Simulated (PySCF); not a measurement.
# Rn⁺: ionisation energy

Rn⁺ [Xe] 4f14 5d10 6s2 6p5 (2P) → Rn²⁺ [Xe] 4f14 5d10 6s2 6p4 (3P), as a difference of total energies. Computed with PySCF 2.14 in aug-cc-pVTZ-PP with ECP60MDF, with scalar relativity through the core potential. Correlated levels: valence: 5s2 5p6 5d10 frozen. The calculations carry no spin-orbit coupling.

| method | ionisation energy (eV) |
| --- | --- |
| UHF | 18.848 |
| LDA | 20.168 |
| PBE | 19.829 |
| PBE0 | 19.869 |
| r2SCAN | 19.824 |
| r2SCANh | 19.841 |
| BP86 | 19.994 |
| M06 | 19.630 |
| HSE06 | 19.884 |
| MP2 (valence) | 19.535 |
| SCS-MP2 (valence) | 19.538 |

**Question.** How much does correlation contribute at MP2 (valence)?

**Answer.** 19.535 − (18.848) = 0.687 eV, measured against UHF.

Spin-orbit coupling is strong in these open shells (close to jj coupling). The scalar numbers leave it out and a first-order estimate fails, so it can dominate the gap to the real levels.

Errors of the correlated levels include the incompleteness of this basis and the frozen core.

For comparison: 18.99 ± 0.06 eV (theoretical estimate listed by NIST; NIST Atomic Spectra Database, ionization energies).
